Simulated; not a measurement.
Molecule: WF, net charge 0, quartet state. 
Geometry from a B3LYP-D3(BJ)/def2-TZVP optimisation:
SMILES: [F][W]
```xyz
2

W      0.0000     0.0000    -0.1990
F      0.0000     0.0000     1.6358
```
Charge 0, spin multiplicity 4.

Wanted: vertical ionisation energy (to the quintet state of charge +1; each state is the SCF solution reached for its spin; the UHF <S^2> is 4.23 for the quartet (pure: 3.75); for the quartet the Hartree-Fock reference is unstable and T1 is 0.070), in eV. Cores are frozen in MP2, double hybrids, RPA and coupled cluster. Open shells: UHF or UKS. Spin-orbit coupling is left out. The frozen core is the preceding noble-gas configuration, with the filled d and f shells of earlier blocks. In def2 rows, elements after Kr have scalar-relativistic effective core potentials. 

```
level                 program  vertical ionisation energy (eV)
--------------------  -------  -------------------------------
SVWN5/def2-TZVPD      unnamed                       (withheld)
PBE/def2-TZVPD        unnamed                             7.61
r2SCAN/def2-TZVPD     unnamed                             7.49
B3LYP/def2-TZVPD      unnamed                             7.84
PBE0/def2-TZVPD       unnamed                             7.52
BHLYP/def2-TZVPD      unnamed                             7.61
CAM-B3LYP/def2-TZVPD  unnamed                             7.81
wB97M-V/def2-TZVPD    unnamed                       (withheld)
wB97X-V/def2-TZVPD    unnamed                             7.67
CCSD/def2-SVPD        unnamed                             7.20
CCSD/def2-TZVPPD      unnamed                             7.46
CCSD/def2-QZVPPD      unnamed                       (withheld)
CCSD(T)/def2-TZVPPD   unnamed                       (withheld)
CCSD(T)/def2-QZVPPD   unnamed                             7.60
```

Task: Some entries are withheld; supply them.

Result: 
- SVWN5/def2-TZVPD, vertical ionisation energy (eV): 7.96
- wB97M-V/def2-TZVPD, vertical ionisation energy (eV): 7.71
- CCSD/def2-QZVPPD, vertical ionisation energy (eV): 7.51
- CCSD(T)/def2-TZVPPD, vertical ionisation energy (eV): 7.54
